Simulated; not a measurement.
Two structures of CH₅AlClN, singlet, reached by relaxing down either side of one saddle point (PBE0-D4/def2-TZVP). Energies are electronic, without zero-point energy. Basis: def2-TZVPP and def2-QZVPP; cores frozen in the correlated methods. Extrapolation: Hartree–Fock as exp(−7.88 √X), correlation as X^−2.97. First:

Al1  (-1.056, 0.442, -1.143)
N2  (-0.210, -0.572, 0.017)
C3  (0.882, -0.240, 0.908)
H4  (-2.228, -0.123, -2.023)
Cl5  (-0.440, 2.443, -1.314)
H6  (-0.497, -1.536, 0.109)
H7  (1.160, 0.808, 0.778)
H8  (0.613, -0.380, 1.961)
H9  (1.776, -0.842, 0.707)
(Å)

Second:

```
9
angstrom
Al -1.8681 1.1581 -0.1384
N -0.4049 -0.5086 -0.2833
C 0.7161 -0.3017 0.6423
H -0.0715 -0.4969 -1.2428
Cl -0.5115 2.2509 -1.5132
H -0.8474 -1.4060 -0.1151
H 1.2083 0.6361 0.3847
H 0.3312 -0.2199 1.6606
H 1.4478 -1.1117 0.6052
```

Question: Which bonds change from the first to the second?

Answer: CH₅AlClN ([CH3][NH][AlH][Cl]) → CH₅N ([CH3][NH2]) + AlCl (still joined by a long Al–N bond); bonds formed: N2–H4; bonds broken: Al1–H4; bonds weakened to dative contacts: Al1–N2.

Question: Give the saddle point's structure and its height above each. (To be estimated.)

Answer: By the calculation: 63.93 kcal/mol above the first and 42.36 kcal/mol above the second (CCSD(T) at an estimated basis limit (MP2 extrapolated from triple and quadruple zeta, plus CCSD(T) − MP2 in triple zeta)).
```xyz
9
angstrom
Al -1.5309 0.7290 -1.0254
N -0.4431 -0.4267 -0.0252
C 0.8395 -0.2892 0.6529
H -0.7453 -0.6996 -1.4974
Cl -0.7149 2.6948 -0.8519
H -0.9238 -1.2816 0.2437
H 1.3396 0.6093 0.2911
H 0.6948 -0.1819 1.7329
H 1.4841 -1.1539 0.4792
```

The T1 diagnostic stays at or below 0.015. The restricted Hartree–Fock reference is unstable towards an unrestricted one at one or more of these structures. A large double-excitation amplitude points to some diradical character; no triplet was computed.

Labels in which every atom is bracketed show which atoms are joined, not bond orders.

For scale, one of the runs: CCSD(T)/def2-TZVPP, 216 basis functions, launched by `dft run in.yaml --threads 4 --pin off --events-out ev --progress --plain --max-ram 9574MiB`. Hardware: 4 CPU threads of an Intel Xeon, shared host. Wall time 74 s; peak host memory 3 GiB.
